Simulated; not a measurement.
Values are calculated unless marked as measured or tabulated.
All-electron atom: Cf III in [Rn] 5f9 6d1 (not the ground configuration).

Level of theory: scalar-relativistic Kohn-Sham, exchange-only PBE, spin-polarised, spherical densities, point nucleus; open shells are filled with parallel spins first (spin-orbit coupling, left out, can overturn this in heavy ions) (a radial shooting solver on a logarithmic mesh with Libxc functionals).

Energy parts (Ry):
total: -65877.6421
kinetic: 80036.0651
electron-nucleus: -169015.3444
Hartree: 24148.8370
exchange: -1047.1998

Orbitals (lengths in bohr, moments of r in powers of bohr):
orbital	occ.	eigenvalue (Ry)	<r>
1s up	1	-9985.234	0.01236
1s down	1	-9985.235	0.01236
2s up	1	-1914.626	0.05189
2s down	1	-1914.623	0.05189
2p up	3	-1549.698	0.04936
2p down	3	-1549.696	0.04936
3s up	1	-493.9778	0.1341
3s down	1	-493.9280	0.1341
3p up	3	-394.2886	0.1401
3p down	3	-394.2355	0.1401
3d up	5	-316.8285	0.1278
3d down	5	-316.7864	0.1278
4s up	1	-131.3342	0.2886
4s down	1	-131.3013	0.2886
4p up	3	-98.89792	0.3140
4p down	3	-98.87061	0.3140
4d up	5	-69.41328	0.3247
4d down	5	-69.38241	0.3247
4f up	7	-39.22241	0.3157
4f down	7	-39.17332	0.3156
5s up	1	-31.00208	0.5890
5s down	1	-30.83933	0.5879
5p up	3	-20.70198	0.6673
5p down	3	-20.49230	0.6658
5d up	5	-10.72698	0.7724
5d down	5	-10.47978	0.7706
5f up	7	-1.66792	1.133
5f down	2	-1.41527	1.155
6s up	1	-5.47640	1.286
6s down	1	-5.23533	1.294
6p up	3	-3.02826	1.613
6p down	3	-2.83450	1.633
6d up	1	-1.06329	2.590
6d down	0	-0.94592	2.681
7s up	0	-1.20684	3.251
7s down	0	-1.11558	3.296
7p up	0	-0.79860	4.252

The highest occupied level is 6d up at -14.467 eV. The configuration is held as typed, so some empty levels lie below it. The density falls to 0.001 e/bohr^3 at r = 3.87 bohr. Summed over all electrons, <r^2> = 58.13 bohr^2, which gives a Langevin (diamagnetic) susceptibility term of -46 x 10^-6 cm^3/mol. Spin moment in Bohr magnetons: 6.

Time and hardware: the calculation behind this needed 0.52 s of wall time on one thread (processor not recorded).
